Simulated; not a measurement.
The numbers below are computed, except where a source is named.
Isoelectronic series with 11 electrons, all held in the configuration [Ne] 3s1, which need not be the ground one along the series. Level of theory: Dirac Kohn-Sham, PBE, spin-unpolarised, spherical densities, point nucleus (a radial shooting solver on a logarithmic mesh with Libxc functionals). Total energies (hartree) and mean radii <r> (bohr):

ion     E (hartree)    3s1/2    2p3/2
K8+      -580.13298    1.057   0.3459
Co16+   -1267.36630   0.6389   0.2217
Br24+   -2230.62486   0.4576   0.1631
Tc32+   -3479.76430   0.3550   0.1288
Sb40+   -5028.35624   0.2885   0.1063
Pr48+    -6894.5791   0.2415  0.09035
Ho56+    -9102.6017   0.2064  0.07842
Re64+   -11684.7410   0.1789  0.06915
Bi72+   -14684.9454   0.1566  0.06172
Pa80+   -18164.7170   0.1379  0.05562
Es88+   -22213.9225   0.1219  0.05052
Bh96+   -26972.5594   0.1078  0.04619
Mc104+  -32681.2429  0.09485  0.04245

Timing: 13 timed runs behind this took 0.06 to 0.07 s of wall time each (median 0.06 s), on one thread (processor not recorded).
